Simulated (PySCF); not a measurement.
Species: CH9Ge3N.
Geometry (PBE0-D3(BJ)/def2-SVP, Å), atoms numbered from 1 in this order:
```xyz
14
CH9Ge3N angstrom
N     -0.6041   -2.4954    0.9632
C     -0.9878   -1.7516    0.0124
Ge    -0.0873   -0.1421   -0.7187
Ge    -1.4406    1.8185   -0.2560
Ge     2.1215    0.0539    0.2782
H      0.2959   -2.1823    1.3489
H     -1.9501   -2.0134   -0.4687
H      0.0240   -0.3091   -2.2504
H     -2.8548    1.6539   -0.8437
H     -0.7863    3.0682   -0.8743
H     -1.5530    2.0193    1.2666
H      2.2985   -1.0281    1.3648
H      2.2952    1.4287    0.9476
H      3.2232   -0.1359   -0.7784
```

Theory: core-valence-separated Tamm–Dancoff BHandHLYP/aug-pcX-1 (pcseg-1 on H, def2-SVPD on Ge) in PySCF, non-relativistic, gas phase, PBE0-D3(BJ)/def2-SVP geometry. Absolute energies from this functional tend to lie a few eV below measured edges; no shift was applied.

The lowest roots of each edge with f over 0.003 (five at most, numbered afresh; weaker and dark ones are left out), with transition dipoles (au) in the frame of the coordinates:

```json
{"root": "1", "edge": "C", "E (eV)": "282.66", "f": "0.0657", "μx": "0.0476", "μy": "-0.0561", "μz": "-0.0638"}
{"root": "2", "edge": "C", "E (eV)": "286.22", "f": "0.0293", "μx": "-0.0235", "μy": "-0.0547", "μz": "0.0250"}
{"root": "3", "edge": "C", "E (eV)": "287.18", "f": "0.0260", "μx": "-0.0530", "μy": "-0.0257", "μz": "-0.0148"}
{"root": "4", "edge": "C", "E (eV)": "287.55", "f": "0.0036", "μx": "-0.0137", "μy": "0.0127", "μz": "0.0129"}
{"root": "5", "edge": "C", "E (eV)": "287.95", "f": "0.0040", "μx": "0.0149", "μy": "0.0067", "μz": "0.0172"}
{"root": "6", "edge": "N", "E (eV)": "395.77", "f": "0.0605", "μx": "-0.0381", "μy": "0.0460", "μz": "0.0517"}
{"root": "7", "edge": "N", "E (eV)": "400.10", "f": "0.0173", "μx": "-0.0364", "μy": "-0.0093", "μz": "-0.0188"}
{"root": "8", "edge": "N", "E (eV)": "401.64", "f": "0.0064", "μx": "0.0209", "μy": "0.0128", "μz": "0.0070"}
{"root": "9", "edge": "N", "E (eV)": "401.84", "f": "0.0058", "μx": "0.0102", "μy": "-0.0140", "μz": "0.0169"}
```

**Question.** Molecules are fixed in this frame and the field points along (1, 0, −1)/√2. What effective strengths 3 f cos²θ do the roots have (θ between field and μ)?

**Answer.** root 1 (C2): 0.129, root 2 (C2): 0.025, root 3 (C2): 0.015, root 4 (C2): 0.007, root 5 (C2): 0.000, root 6 (N1): 0.117, root 7 (N1): 0.005, root 8 (N1): 0.003, root 9 (N1): 0.001. Averaged over all orientations cos²θ is 1/3, which gives f back.

 The BHandHLYP/aug-pcX-1 (pcseg-1 on H, def2-SVPD on Ge) calculation is non-relativistic and has no spin–orbit coupling, an omission that weighs most on germanium.

One conformer stands for the species.

Time and hardware: the PySCF run behind this (14 atoms in its input) took 47 s on one thread of Arm Neoverse N1, with a peak memory of 0.98 GiB. The host was shared with other jobs.
